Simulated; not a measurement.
Ds, 110 electrons, occupied as [Rn] 5f14 6d9 7s1 (a chosen configuration; the ground configuration is not known).

Calculated with a radial shooting solver on a logarithmic mesh with Libxc functionals: Dirac Kohn-Sham, exchange-only PBE, spin-unpolarised, spherical densities, point nucleus; open shells are shared between the two j in proportion to 2j + 1.

Energy parts (hartree):
part                    energy
total              -45187.4466
kinetic             64582.3105
electron-nucleus  -125292.4661
Hartree             16195.6060
exchange             -672.8970

Orbitals (lengths in bohr, moments of r in powers of bohr; <r^-3> diverges for s and p1/2; r(max) is where P^2 peaks):
[
 {"orbital": "1s1/2", "occ.": "2", "eigenvalue (hartree)": "-6743.105", "r(max)": "0.005465", "<r^-3>": "-", "<r^4>": "6.850e-08"},
 {"orbital": "2s1/2", "occ.": "2", "eigenvalue (hartree)": "-1357.926", "r(max)": "0.03564", "<r^-3>": "-", "<r^4>": "8.340e-06"},
 {"orbital": "2p1/2", "occ.": "2", "eigenvalue (hartree)": "-1314.245", "r(max)": "0.02363", "<r^-3>": "-", "<r^4>": "4.460e-06"},
 {"orbital": "2p3/2", "occ.": "4", "eigenvalue (hartree)": "-952.8696", "r(max)": "0.03534", "<r^-3>": "69060", "<r^4>": "0.00001274"},
 {"orbital": "3s1/2", "occ.": "2", "eigenvalue (hartree)": "-361.3805", "r(max)": "0.1025", "<r^-3>": "-", "<r^4>": "0.0003011"},
 {"orbital": "3p1/2", "occ.": "2", "eigenvalue (hartree)": "-342.0750", "r(max)": "0.09374", "<r^-3>": "-", "<r^4>": "0.0002469"},
 {"orbital": "3p3/2", "occ.": "4", "eigenvalue (hartree)": "-255.0201", "r(max)": "0.1165", "<r^-3>": "18600", "<r^4>": "0.0005262"},
 {"orbital": "3d3/2", "occ.": "4", "eigenvalue (hartree)": "-227.7689", "r(max)": "0.08818", "<r^-3>": "3366", "<r^4>": "0.0003178"},
 {"orbital": "3d5/2", "occ.": "6", "eigenvalue (hartree)": "-212.6418", "r(max)": "0.09376", "<r^-3>": "2276", "<r^4>": "0.0003854"},
 {"orbital": "4s1/2", "occ.": "2", "eigenvalue (hartree)": "-101.8297", "r(max)": "0.2273", "<r^-3>": "-", "<r^4>": "0.005696"},
 {"orbital": "4p1/2", "occ.": "2", "eigenvalue (hartree)": "-92.81606", "r(max)": "0.2223", "<r^-3>": "-", "<r^4>": "0.005569"},
 {"orbital": "4p3/2", "occ.": "4", "eigenvalue (hartree)": "-68.20474", "r(max)": "0.2641", "<r^-3>": "5403", "<r^4>": "0.01070"},
 {"orbital": "4d3/2", "occ.": "4", "eigenvalue (hartree)": "-55.03292", "r(max)": "0.2501", "<r^-3>": "953.1", "<r^4>": "0.01021"},
 {"orbital": "4d5/2", "occ.": "6", "eigenvalue (hartree)": "-51.00624", "r(max)": "0.2609", "<r^-3>": "621.6", "<r^4>": "0.01196"},
 {"orbital": "4f5/2", "occ.": "6", "eigenvalue (hartree)": "-33.69698", "r(max)": "0.2139", "<r^-3>": "168.0", "<r^4>": "0.009966"},
 {"orbital": "4f7/2", "occ.": "8", "eigenvalue (hartree)": "-32.52183", "r(max)": "0.2185", "<r^-3>": "152.7", "<r^4>": "0.01073"},
 {"orbital": "5s1/2", "occ.": "2", "eigenvalue (hartree)": "-25.68116", "r(max)": "0.4544", "<r^-3>": "-", "<r^4>": "0.08423"},
 {"orbital": "5p1/2", "occ.": "2", "eigenvalue (hartree)": "-21.77983", "r(max)": "0.4604", "<r^-3>": "-", "<r^4>": "0.09369"},
 {"orbital": "5p3/2", "occ.": "4", "eigenvalue (hartree)": "-14.84899", "r(max)": "0.5398", "<r^-3>": "1513", "<r^4>": "0.1800"},
 {"orbital": "5d3/2", "occ.": "4", "eigenvalue (hartree)": "-9.40943", "r(max)": "0.5599", "<r^-3>": "238.9", "<r^4>": "0.2446"},
 {"orbital": "5d5/2", "occ.": "6", "eigenvalue (hartree)": "-8.42459", "r(max)": "0.5826", "<r^-3>": "152.4", "<r^4>": "0.2902"},
 {"orbital": "5f5/2", "occ.": "6", "eigenvalue (hartree)": "-2.08562", "r(max)": "0.6351", "<r^-3>": "29.18", "<r^4>": "0.7265"},
 {"orbital": "5f7/2", "occ.": "8", "eigenvalue (hartree)": "-1.88905", "r(max)": "0.6481", "<r^-3>": "25.96", "<r^4>": "0.8099"},
 {"orbital": "6s1/2", "occ.": "2", "eigenvalue (hartree)": "-4.31498", "r(max)": "0.9107", "<r^-3>": "-", "<r^4>": "1.580"},
 {"orbital": "6p1/2", "occ.": "2", "eigenvalue (hartree)": "-2.97866", "r(max)": "0.9636", "<r^-3>": "-", "<r^4>": "2.220"},
 {"orbital": "6p3/2", "occ.": "4", "eigenvalue (hartree)": "-1.62940", "r(max)": "1.165", "<r^-3>": "271.1", "<r^4>": "5.348"},
 {"orbital": "6d3/2", "occ.": "3.6", "eigenvalue (hartree)": "-0.23459", "r(max)": "1.444", "<r^-3>": "22.82", "<r^4>": "32.46"},
 {"orbital": "6d5/2", "occ.": "5.4", "eigenvalue (hartree)": "-0.14719", "r(max)": "1.545", "<r^-3>": "12.68", "<r^4>": "57.17"},
 {"orbital": "7s1/2", "occ.": "1", "eigenvalue (hartree)": "-0.27137", "r(max)": "2.222", "<r^-3>": "-", "<r^4>": "111.7"}
]

The highest occupied level is 6d5/2 at -4.005 eV. Summed over all electrons, <r^2> = 81.89 bohr^2, which gives a Langevin (diamagnetic) susceptibility term of -64.9 x 10^-6 cm^3/mol.

Timing: the run behind this took 0.19 s of wall time on one thread (processor not recorded).
